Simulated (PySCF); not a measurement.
Several structures and their simulated spectra, in scrambled order.

A. `F[C@@H]1COC[C@@H](C#C)[SiH2]1`
B. `C=NC(=C)O[SiH2]NC`
C. `CCc1ncccn1`
D. SMILES CO[C@@H]1C=NN([SiH3])C1

Spectrum 1. 13C{1H} NMR (computed): δ 180.4 (C), 163.6 (CH), 123.2 (CH), 39.1 (CH2), 18.7 (CH3).

Spectrum 2. 13C{1H} NMR (computed): δ 138.9 (CH), 91.0 (CH), 58.9 (CH3), 54.6 (CH2).

Spectrum 3. 13C{1H} NMR (computed): δ 86.3 (C), 85.6 (CH), 77.8 (CH2), 76.3 (CH), 75.4 (CH2), 12.8 (CH).

Spectrum 4. 13C{1H} NMR (computed): δ 170.3 (C), 152.6 (CH2), 80.9 (CH2), 27.6 (CH3).

Calculated, not measured (PySCF 2.14.0 with density-fitted response routines): shieldings: GIAO PBE0/pcSseg-1, geometry: GFN2-xTB. A single conformation, non-relativistic Hamiltonian, equivalent nuclei averaged, no solvent model.

Chemical shifts δ = σref − σ; 13C vs TMS, all at this level. Splittings of carbon signals by F and P are missing where no couplings were computed. Shifts are as computed. Against solution values, carbons near 30 ppm lie about +3 ppm off and those near 130 ppm about +5 ppm. Of 1211 compounds with measured shifts, 218 miss one by over three times the rms of a fit or turn the order of signals round; such compounds aren't used in these exercises.

Which spectrum belongs to which compound?

## Answers

1–C, 2–D, 3–A, 4–B.

- Spectrum 1 (C): 5 13C signals; δC 163.6 is an aromatic CH next to a ring nitrogen; δC 39.1 is an sp3 CH2 on an aromatic ring.
- Spectrum 2 (D): 4 13C signals; δC 91.0 is an sp3 CH bonded to O; δC 58.9 is a methyl carbon bonded to O.
- Spectrum 3 (A): 6 13C signals; δC 86.3 is an alkyne carbon; δC 85.6 is an sp3 CH bonded to F and Si.
- Spectrum 4 (B): 4 13C signals; δC 170.3 is an alkene carbon bearing oxygen; δC 80.9 is a β carbon of an enol-ether or enamine type C=C.

Run times: 4 timed runs behind this (PBE0/pcSseg-1 NMR shielding; inputs of 16 to 18 atoms) needed 21 to 88 s of wall time each, on one thread of Arm Neoverse N1 or Arm Neoverse V1 (where recorded). Some hosts were shared with other jobs.
